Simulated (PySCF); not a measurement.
Ranking problems on computed properties.

Each SMILES stands for a single optimised conformer of the isolated species, non-relativistic unless stated. Electronic properties by PySCF.

The conformers computed, where there is a choice (atom-mapped SMILES and torsion angles):
- `[F:1][CH:2]([F:3])[C@:4]12[CH:5]=[CH:6][C@H:7]([CH:8]=[CH:9]1)[O:10]2`: F1–C2–C4–C5 -33°
- `[CH2:1]=[CH:2]/[CH:3]=[C:4]1/[CH2:5][CH2:6][C@@H:7]1[Cl:8]`: C1–C2–C3–C4 179°
- `[CH2:1]=[CH:2][n:3]1[cH:4][n:5][n:6][c:7]1[CH3:8]`: C1–C2–N3–C4 0°
- `[CH:1]#[C:2][SiH2:3][CH:4]([Cl:5])[Cl:6]`: C2–Si3–C4–Cl5 175°
- `[H]/[N:1]=[CH:2]/[CH2:3][n:4]1[cH:5][cH:6][n:7][cH:8]1`: N1–C2–C3–N4 -140°, C2–C3–N4–C5 -88°
- `[CH3:1][CH2:2][c:3]1[cH:4][n:5][n:6][n:7][cH:8]1`: C1–C2–C3–C4 -89°
- `[CH3:1][CH2:2][C:3]1=[CH:4][C:5]([Cl:6])=[CH:7][CH2:8]1`: C1–C2–C3–C4 108°
- `[cH:1]1[cH:2][n:3][n:4]([CH:5]2[CH2:6][CH2:7]2)[n:8]1`: N3–N4–C5–C6 145°
- `[OH:1][c:2]1[cH:3][cH:4][cH:5][c:6]([CH:7]([F:8])[F:9])[cH:10]1`: C5–C6–C7–F8 -36°, H–O1–C2–C3 179°
- `[CH2:1]=[CH:2][n:3]1[n:4][cH:5][n:6][c:7]1[CH3:8]`: C1–C2–N3–N4 0°
- `[CH2:1]=[CH:2][n:3]1[n:4][n:5][cH:6][c:7]1[CH3:8]`: C1–C2–N3–N4 0°

The conformers of `Cl[C@]12C[C@@H]3[C@H](C1)[C@@H]3C2` aren't listed.

Question: Rank by HOMO–LUMO gap, highest first (PBE0/def2-SVPD at GFN2-xTB geometries).
A. `Cn1nc(C#N)c(C#N)n1`
B. `FC(F)[C@]12C=C[C@H](C=C1)O2`
C. `C(n1c(C)nnc1)=C`
D. `C=C/C=C1/CC[C@@H]1Cl`

Answer: A (6.59 eV), C (6.08 eV), B (5.72 eV), D (5.40 eV).

Question: Rank by HOMO energy, highest first (PBE0/def2-SVPD at GFN2-xTB geometries).
A. `C#C[SiH2]C(Cl)Cl`
B. `Cl[C@]12C[C@@H]3[C@H](C1)[C@@H]3C2`
C. `[H]/N=C/Cn1ccnc1`
D. `C=Cn1cnnc1C`
E. `C=C/C=C1/CC[C@@H]1Cl`
F. `FC(F)[C@]12C=C[C@H](C=C1)O2`

Answer: E (-6.65 eV), C (-6.78 eV), F (-6.88 eV), D (-7.27 eV), B (-8.06 eV), A (-8.18 eV).

Question: Rank by smallest rotational constant, lowest first (GFN2-xTB).
A. `C#C[SiH2]C(Cl)Cl`
B. `[H]/N=C/Cn1ccnc1`
C. `Oc1cccc(C(F)F)c1`
D. `CCC1=CC(Cl)=CC1`
E. `c1cnn(C2CC2)n1`
F. `c1nnncc1CC`

Answer: C (0.681 GHz), D (0.763 GHz), A (0.871 GHz), B (1.140 GHz), F (1.295 GHz), E (1.402 GHz).

Question: Give the two extremes of that set in cm⁻¹.

Answer: `Oc1cccc(C(F)F)c1`: 0.0227 cm⁻¹; `c1cnn(C2CC2)n1`: 0.0468 cm⁻¹.

Question: Rank by dipole moment, lowest first (PBE0/def2-SVPD at GFN2-xTB geometries).
A. `C=Cn1nncc1C`
B. `[H]/N=C/Cn1ccnc1`
C. `Cn1nc(C#N)c(C#N)n1`
D. `Oc1cccc(C(F)F)c1`
E. `C=Cn1cnnc1C`
F. `C=Cn1ncnc1C`
G. `C#C[SiH2]C(Cl)Cl`

Answer: D (1.76 D), G (2.17 D), F (2.82 D), B (3.57 D), A (4.67 D), E (5.34 D), C (6.96 D).

Question: Rank by electronic spatial extent ⟨r²⟩ about the centre of nuclear charge, highest first (PBE0/def2-SVPD at GFN2-xTB geometries).
A. `Cn1nc(C#N)c(C#N)n1`
B. `FC(F)[C@]12C=C[C@H](C=C1)O2`
C. `Oc1cccc(C(F)F)c1`
D. `C=Cn1ncnc1C`
E. `[H]/N=C/Cn1ccnc1`

Answer: C (1526 bohr²), A (1400 bohr²), B (1172 bohr²), E (1032 bohr²), D (892 bohr²).

Question: Rank by lowest triplet excitation (Tamm–Dancoff), highest first (TDA PBE0/def2-SVPD at GFN2-xTB geometries).
A. `C=CN1C=NN=C1C`
B. `C=Cn1ncnc1C`
C. `C#C[SiH2]C(Cl)Cl`
D. `Cl[C@]12C[C@@H]3[C@H](C1)[C@@H]3C2`

Answer: D (6.88 eV), C (4.90 eV), A (3.84 eV), B (3.66 eV).

Timing: 13 timed runs behind this (inputs of 10 to 17 atoms) needed 24 s to 2.2 min of wall time each (median 57 s), on one thread of various AMD EPYC, Arm Neoverse and Intel Xeon processors (where recorded). Some hosts were shared, so the times are rough.
